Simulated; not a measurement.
Reactions of FH$_{5}$O$_{4}$Si$_{2}$, SMILES `O[Si](O)(O)O[SiH2]F`.

Gas-phase electronic energies from the program, PBE0-D4/def2-TZVP geometries. CCSD(T)/CBS is the MP2 limit (def2-TZVPP, def2-QZVPP) plus CCSD(T) − MP2 in def2-TZVPP, frozen cores. This one scheme is used for every species. One conformer a species, not always the lowest.

```json
{"reaction": "`O[Si](O)(O)O[SiH2]F` + H₂O → `O[Si](O)(O)O` + `O[SiH2]F`", "MP2/CBS(def2) (eV)": "0.18"}
{"reaction": "`O[Si](O)(O)O[SiH2]F` + H₂O → `O[SiH2]O[Si](O)(O)O` + H–F", "MP2/CBS(def2) (eV)": "0.37"}
{"reaction": "`O[Si](O)(O)O[SiH2]F` + `F[SiH](F)S` → `F[SiH2]S[SiH](F)F` + `O[Si](O)(O)O`", "MP2/CBS(def2) (eV)": "0.57"}
{"reaction": "`O[Si](O)(O)O[SiH2]F` + `OCF` → `FCO[SiH2]F` + `O[Si](O)(O)O`", "MP2/CBS(def2) (eV)": "0.25"}
{"reaction": "`O[Si](O)(O)O[SiH2]F` + H₂ → `O[SiH](O)O[SiH2]F` + H₂O", "MP2/CBS(def2) (eV)": "1.05"}
{"reaction": "`O[Si](O)(O)O[SiH2]F` + HCl → `O[Si](O)(O)Cl` + `O[SiH2]F`", "MP2/CBS(def2) (eV)": "0.25"}
```

Problem. Give the CCSD(T)/CBS values in the same order. (An estimate is asked.)

Solution. The program gave: 0.19, 0.39, 0.61, 0.25, 1.01, 0.31 eV.

Largest T1 diagnostic: 0.012, for `F[SiH2]S[SiH](F)F`.

Wall-clock times of runs on species here (2 to 11 atoms): CCSD(T)/def2-QZVPP single point (5 runs), 0.15 to 34 s each on 2 threads, plus one NVIDIA H100 GPU for one of the runs; PBE0-D4/def2-TZVP vibrational analysis (12 runs), 0.15 s to 4.1 min each on 2 to 4 threads. The processor was AMD EPYC 7R13 (where recorded). Some hosts and some GPUs were shared, and the program was a development build.
